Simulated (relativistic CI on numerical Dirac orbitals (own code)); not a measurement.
Method of calculation: Dirac-Coulomb-Breit CI, orbitals from a KLI potential per configuration, model QED, unscaled Slater integrals (own radial code, finite nucleus).

The strongest absorption lines from the ground level of an ion, among the configurations computed and to levels below about 246 eV (vacuum wavelength in Å, gf): 51.314 (17), 51.424 (20), 51.442 (0.42), 51.461 (0.45), 51.552 (9.3), 63.637 (1.2), 65.710 (1.2), 65.974 (0.53).

Problem. Which ion is it?
A. Md XXIX
B. Bh XXXIII
C. Bh XXXV
D. Rf XXXII

Solution. C. Bh XXXV has 73 electrons and the ground level 5s2 5p6 5d5 2D_5/2; the strongest line goes to 5s2 5p6 5d4 5f 2F°_7/2. The pattern of lines fixes the number of electrons, and along that sequence the line energies rise steadily with the charge (about as its square where n changes within one kind of shell, about linearly where n is kept but much faster in heavy ions where fine structure, which grows about as Z⁴, sets the gap, and irregularly where shells cross), which fixes Z. Configurations outside the model, such as inner-shell arrays, can give stronger lines. At this charge energies of transitions that change n are usually good to better than 1 %, and those within a shell (Δn = 0) to a few per cent. Terms inside the open d or f shell come out 10 to 20 % too wide with unscaled integrals.

LS names give the leading component of a level, which can be under half, so a name can repeat, a term be missing and a line seem to break the LS rules.

Timing: the calculation behind this took 2.2 s of wall time on one thread of Arm Neoverse N1. The host was shared with other jobs.
